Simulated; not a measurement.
**Ligand exchange: C4H10 + Ta(CH3)(OH)2O → C3H8O + Ta(CH3)2(OH)O**

Species: C4H10 (butane) `CCCC`, singlet; Ta(CH3)(OH)2O, singlet; C3H8O (1-propanol) `CCCO`, singlet; Ta(CH3)2(OH)O, singlet. The partners trade CH3 for OH: C–CH3 and Ta–OH bonds give way to C–OH and Ta–CH3.

Shapes, held fixed at every level: PBE0-D4/def2-TZVP. Flexible molecules stand in one conformer, not always the lowest. Programs: an electronic-structure code. The zero-point and thermal change to 298 K, harmonic and unscaled (PBE0-D4/def2-TZVP), is -5.4 kJ/mol.

| level | kind | ΔH(298 K) (kJ/mol) | less CCSD(T)/def2-TZVPP | core time (sum over the molecules) |
| --- | --- | --- | --- | --- |
| HF/def2-TZVPP | Hartree–Fock | +216.3 | +2.4 | – |
| B3LYP-D4/def2-TZVPP | global hybrid | +214.0 | +0.1 | 50 s |
| BHLYP-D4/def2-TZVPP | global hybrid | +215.9 | +2.0 | 31 s |
| PBE0-D4/def2-TZVPP | global hybrid | +210.4 | -3.5 | 31 s |
| r2SCAN0-D4/def2-TZVPP | global hybrid | +214.5 | +0.6 | 51 s |
| wB97M-V/def2-TZVPP | range-separated hybrid | +212.8 | -1.1 | 2 min |
| MP2/def2-TZVPP | perturbation theory | +219.2 | +5.3 | – |
| CCSD(T)/def2-TZVPP | coupled cluster or CI | +213.9 | 0.0 | 36 min |

The highest level, CCSD(T)/def2-TZVPP, gives ΔH(298 K) = +213.9 kJ/mol; the levels span +210.4 to +219.2. The column of differences is taken from that level and isn't an error. No measured value is set beside it here. For atoms past krypton def2 sets carry core potentials with scalar relativity. Outer-core shells of Ta are correlated, in sets that cover them unevenly. Core time is wall time times threads, on shared x86 and Arm servers, and rough.

Cost: 28 timed runs behind this (inputs of 10 to 14 atoms) took 1.4 s to 6.1 min of wall time each (median 4.8 s), on 2 to 4 threads of AMD EPYC 9R45 or Arm Neoverse V1 (where recorded), plus one NVIDIA H100 GPU for one of the runs. Some hosts and some GPUs were shared with other jobs. The program was a development build.
